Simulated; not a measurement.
Relaxation of C$_{2}$H$_{7}$AlF$_{2}$ (12 atoms, charge 0, multiplicity 1), to a largest force component of 0.03 eV/Å in at most 50 steps.

Method: RKS PBE0/def2-SVP.

```xyz
12
Properties=species:S:1:pos:R:3:forces:R:3
Al -0.028 0.155 -0.144 0.01 0.09 -0.15
C 0.020 -0.449 2.972 -0.02 -0.10 0.06
H -0.844 -0.408 3.650 0.00 0.00 0.00
H 0.906 -0.719 3.564 0.00 0.00 0.00
C 0.220 0.873 2.256 0.00 0.01 -0.02
H 0.406 1.719 2.936 0.00 -0.01 0.00
H 1.117 0.871 1.602 0.00 0.00 0.00
H -0.684 1.191 1.694 0.00 0.00 0.00
F 1.458 0.658 -0.713 -0.02 -0.01 0.01
F -1.333 1.111 -0.556 0.01 -0.01 0.01
H -0.237 -1.309 0.358 -0.03 -0.06 -0.36
H -0.158 -1.248 2.227 0.04 0.09 0.45
```

Question: Where does it end, and by what steps?

Answer: It converged. After 6 steps the energy has fallen by 0.123 eV; H11 moved furthest, 0.45 Å.

| step | energy less start (eV) | largest force component (eV/Å) | accepted |
| --- | --- | --- | --- |
| 0 | 0.0000 | 0.447 | yes |
| 1 | -0.0854 | 0.165 | yes |
| 2 | -0.0832 | 0.691 | no |
| 3 | -0.1077 | 0.120 | yes |
| 4 | -0.1190 | 0.096 | yes |
| 5 | -0.1219 | 0.035 | yes |
| 6 | -0.1226 | 0.017 | yes |

```xyz
12
Properties=species:S:1:pos:R:3
Al -0.022 0.237 -0.303
C 0.032 -0.436 3.145
H -0.810 -0.291 3.837
H 0.936 -0.598 3.751
C 0.199 0.766 2.232
H 0.390 1.699 2.784
H 1.084 0.668 1.572
H -0.726 0.986 1.661
F 1.487 0.805 -0.728
F -1.308 1.262 -0.581
H -0.262 -1.296 -0.096
H -0.158 -1.355 2.572
```

Whether the end is a true minimum wasn't checked by a vibrational analysis.

The run took 11 s on 4 threads of Arm Neoverse V2, with other jobs on the host, peak memory 0.24 GiB.
